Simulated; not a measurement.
A set of 12 reactions (ligand exchange), with CCSD(T)/CBS values in kJ/mol:

| reaction | ΔE |
| --- | --- |
| `CBC(Cl)Br` + `N[SiH3]` → `CBN[SiH3]` + `ClCBr` | -107.8 |
| `C=C([SiH3])[SiH2][SiH3]` + `[OH][Ga]([OH])[Br]` → `[OH][Ga]([Br])[O][SiH3]` + `C=C[SiH2][SiH3]` | -93.2 |
| `[GaH2][GeH3]` + `N[SiH3]` → `[SiH3][NH][GeH3]` + `[GaH3]` | 31.5 |
| `[SiH3][SnH2][SiH3]` + HCl → `[SiH3][SnH2][Cl]` + SiH₄ | -61.9 |
| `F[C@H]1C[Si@H]1[SiH3]` + `[AlH2][SeH]` → `[AlH2][Se][SiH3]` + `FC1C[SiH2]1` | -52.5 |
| `CO[Si](C)(N)Br` + HCl → `CO[Si](C)(N)Cl` + HBr | -2.2 |
| `B[SiH2][InH2]` + `NC(F)S` → `BNC(F)S` + `[SiH3][InH2]` | -130.2 |
| `C=C(O)B[SiH3]` + `NBF` → `FBN[SiH3]` + `BC(=C)O` | -56.8 |
| `CN[SiH2]CN` + CH₃OH → `CN[SiH2]OC` + CH₃NH₂ | -120.5 |
| `[SiH3]O[SiH](Cl)Cl` + `O[SiH3]` → `[SiH3]O[SiH](Cl)O[SiH3]` + HCl | -32.5 |
| `C=[CH][In]([F])[F]` + `N=C=O` → `O=C=[N][In]([F])[F]` + `C=C` | -44.3 |
| `O[SiH2][SiH2][GeH3]` + `OCBCl` → `ClBC[O][GeH3]` + `O[SiH2][SiH3]` | 13.3 |

Program: an electronic-structure code. Geometries: PBE0-D4/def2-TZVP. ΔE: electronic, gas phase. CBS: MP2 limit from def2 TZ/QZ plus the TZ coupled-cluster correction, frozen cores. This one scheme is used for every species. DFT in def2-TZVPP. def2 core potentials past Kr. For Br, Ga, Ge, In, Se, Sn outer-core shells are correlated without core-valence functions, which leaves a few kJ/mol of doubt a bond. Scalar relativity is left out up to krypton. Each species was taken in one conformer, which may not be the lowest. Close contacts that the SMILES don't draw, and that count in the energies: Br···B 2.46 Å in `CBC(Cl)Br`.

Q: Give the mean, mean absolute and largest difference (level minus CCSD(T)/CBS, kJ/mol) for: PBE-D4, ωB97X-V, ωB97M-V, B2PLYP, r2SCAN, HF/def2-TZVPP, MP2/def2-TZVPP, SCS-MP2/def2-TZVPP, CCSD(T)/def2-TZVPP, HF/def2-QZVPP, SCS-MP2/def2-QZVPP, HF/CBS(def2), MP2/CBS(def2), CCSD/CBS(def2). (An estimate is asked.)

A: Computed: 
```csv
level,mean,mean absolute,largest
PBE-D4,12.3,12.7,22.4
ωB97X-V,-2.2,3.8,-12.9
ωB97M-V,-1.0,2.6,-7.2
B2PLYP,-3.3,4.4,-9.8
r2SCAN,3.6,4.7,9.5
HF/def2-TZVPP,-20.7,20.7,-53.8
MP2/def2-TZVPP,-1.9,3.1,-7.7
SCS-MP2/def2-TZVPP,-6.5,6.5,-15.4
CCSD(T)/def2-TZVPP,-1.1,2.7,-5.4
HF/def2-QZVPP,-21.9,21.9,-53.9
SCS-MP2/def2-QZVPP,-6.4,6.4,-13.0
HF/CBS(def2),-22.0,22.0,-53.9
MP2/CBS(def2),-0.8,3.6,-9.4
CCSD/CBS(def2),-2.6,2.6,-8.2
```

The largest T1 diagnostic in the set is 0.018, for `N=C=O` (customary mark 0.02).

CCSD(T)/CBS is a level of theory with its own doubt, and the functionals carry their triple-zeta basis error, so these figures describe this set and don't rank the functionals.

Wall times of runs on species here (2 to 15 atoms): PBE-D4/def2-TZVPP single point (45 runs), 0.25 to 13 s each on 2 to 4 threads, plus one NVIDIA H100 GPU for 5 of the runs; wB97X-V/def2-TZVPP single point (45 runs), 0.6 to 32 s each on 2 to 4 threads, plus one NVIDIA H100 GPU for 5 of the runs; CCSD(T)/def2-TZVPP single point (45 runs), 0.25 s to 20 min each on 2 to 4 threads, plus one NVIDIA H100 GPU for 7 of the runs; PBE0-D4/def2-TZVP vibrational analysis (33 runs), 1.5 s to 6.5 min each on 2 to 4 threads, plus one NVIDIA H100 GPU for one of the runs. They ran on various AMD EPYC, Arm Neoverse and Intel Xeon processors (where recorded). Some hosts and some GPUs were shared, and the program was a development build.
